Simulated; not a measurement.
`C[B](F)[SbH][Cl]` and `C[Se]B(C)F` differ in one atom or group.

PBE0-D4/def2-TZVP geometries, multiplicity 1. Each molecule was computed in one conformer, which needn't be the lowest.

Elements past krypton have def2 core potentials. Scalar relativity is left out up to krypton.

```
                                                                                  property  `C[B](F)[SbH][Cl]`
                                                     HOMO energy (ωB97M-V/def2-TZVPP) / eV               -9.12
                                                       LUMO energy (B3LYP/def2-TZVPP) / eV               -1.79
                                            zero-point energy (PBE0-D4/def2-TZVP) / kJ/mol               133.8
                                                     HOMO–LUMO gap (B3LYP/def2-TZVPP) / eV                5.10
                                                      HOMO–LUMO gap (PBE0/def2-TZVPP) / eV                5.50
ideal-gas entropy at 298 K and 1 bar (rigid rotor, harmonic PBE0-D4/def2-TZVP) / J/(mol·K)                 389
```

Problem. Give the same properties after the change, and the shifts. (Best estimate.)

Solution. Computed: 
```csv
property,`C[Se]B(C)F`,shift
HOMO energy (ωB97M-V/def2-TZVPP) / eV,-9.12,0.00
LUMO energy (B3LYP/def2-TZVPP) / eV,-0.43,1.36
zero-point energy (PBE0-D4/def2-TZVP) / kJ/mol,214.0,80.2
HOMO–LUMO gap (B3LYP/def2-TZVPP) / eV,6.33,1.23
HOMO–LUMO gap (PBE0/def2-TZVPP) / eV,6.76,1.26
"ideal-gas entropy at 298 K and 1 bar (rigid rotor, harmonic PBE0-D4/def2-TZVP) / J/(mol·K)",370,-19
```

With PBE0 the HOMO rises by 0.10 eV and the LUMO rises by 1.36 eV, so the gap widens by about 1.26 eV. PBE moves the HOMO by 0.10 eV and ωB97M-V by 0.00 eV. The zero-point energy changes by 80.2 kJ/mol with +6 modes. Modes under 60 cm⁻¹, often nearly free rotors, make the harmonic entropy too high.

B3LYP here is the variant with VWN-RPA as its local correlation; programs differ in this.

Spin–orbit coupling is left out; it splits and shifts lone-pair levels of the heavy atoms by tenths of an eV.

Positive LUMOs are unbound, so they and the gaps depend on the basis.

Wall times of runs on species here (9 to 11 atoms): PBE0-D4/def2-TZVPP single point (2 runs), 2.3 to 6 s each; B97M-V/def2-TZVPP single point (2 runs), 5.5 to 18 s each; wB97M-V/def2-TZVPP single point (2 runs), 7.5 to 22 s each; PBE0-D4/def2-TZVP relaxation (2 runs), 46 s to 3.2 min each; PBE0-D4/def2-TZVP vibrational analysis (2 runs), 2 to 5.4 min each. They ran on 4 threads (processor not recorded). The program was a development build.
